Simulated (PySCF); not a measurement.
Isomers of C6H8N2OSi side by side.

PySCF, PBE0/def2-SVPD, density fitting, gas phase; each molecule at its own PBE0-D3(BJ)/def2-SVP geometry, one conformer. Singlet excitations by full TDDFT with frozen cores, triplets by Tamm–Dancoff TDDFT and ionisation energies by ΔSCF, from the lowest of the holes tried. 

Torsions of the conformers computed, which needn't be the lowest (atom-mapped SMILES):
- `[CH:1]#[C:2][Si@H:3]([O:4][CH3:5])[n:6]1[cH:7][cH:8][n:9][cH:10]1`: C2–Si3–O4–C5 35°, C2–Si3–N6–C7 50°
- `[CH:1]#[C:2][c:3]1[c:4]([O:5][SiH3:6])[cH:7][n:8][n:9]1[CH3:10]`: C3–C4–O5–Si6 -177°
- `[CH:1]#[C:2][SiH2:3][n:4]1[cH:5][n:6][cH:7][c:8]1[O:9][CH3:10]`: C2–Si3–N4–C5 0°, C7–C8–O9–C10 1°
- `[CH:1]#[C:2][c:3]1[cH:4][n:5]([SiH2:6][O:7][CH3:8])[cH:9][n:10]1`: C4–N5–Si6–O7 178°, N5–Si6–O7–C8 178°

The conformers of `N#CC1(C#N)COCC[SiH2]1` aren't listed.

Reference: `C#C[Si@H](OC)n1ccnc1`, with HOMO energy -6.71 eV, LUMO energy -0.79 eV, lowest singlet excitation 5.07 eV, lowest triplet excitation 4.17 eV, mean polarisability 107.4 au and vertical ionisation energy 8.68 eV.

Changes against it:

```csv
molecule,Δ electronic energy (kcal/mol),Δ HOMO energy (eV),Δ LUMO energy (eV),Δ lowest singlet excitation (eV),Δ lowest triplet excitation (eV),Δ mean polarisability (au),Δ vertical ionisation energy (eV)
C#C[SiH2]n1cncc1OC,+30.7,+0.64,+0.10,-0.57,0.00,+3.0,-0.75
C#Cc1cn([SiH2]OC)cn1,+9.1,+0.27,+0.43,+0.13,-0.48,+8.5,-0.46
```

Rows whose labels were lost:

| row | Δ electronic energy (kcal/mol) | Δ HOMO energy (eV) | Δ LUMO energy (eV) | Δ lowest singlet excitation (eV) | Δ lowest triplet excitation (eV) | Δ mean polarisability (au) | Δ vertical ionisation energy (eV) |
| --- | --- | --- | --- | --- | --- | --- | --- |
| P | +24.9 | -1.77 | +0.28 | +1.48 | +1.79 | -4.0 | +1.52 |
| Q | +35.2 | +0.30 | +0.11 | +0.02 | -0.67 | +10.7 | -0.59 |

Question: Which row belongs to which of `C#Cc1c(O[SiH3])cnn1C` and `N#CC1(C#N)COCC[SiH2]1`?

Answer: P = `N#CC1(C#N)COCC[SiH2]1` and Q = `C#Cc1c(O[SiH3])cnn1C`. P and Q are told apart most clearly by the lowest triplet excitation (+1.79 against -0.67 eV).

Question: Which row has the smallest HOMO–LUMO gap and which the largest, and does the HOMO or the LUMO shift more there?

Answer: Smallest, counted from the reference: `C#C[SiH2]n1cncc1OC`, -0.54 eV (HOMO +0.64, LUMO +0.10), the larger shift being that of the HOMO. Largest: P, +2.05 eV (HOMO -1.77, LUMO +0.28), the larger shift being that of the HOMO.

Run times: 5 timed runs behind this (TDDFT PBE0/def2-SVPD; inputs of 18 atoms) took 3.6 to 15 min of wall time each (median 6.8 min), on one thread of Arm Neoverse N1 or Intel Xeon at 2.7 GHz. The hosts were shared with other jobs.
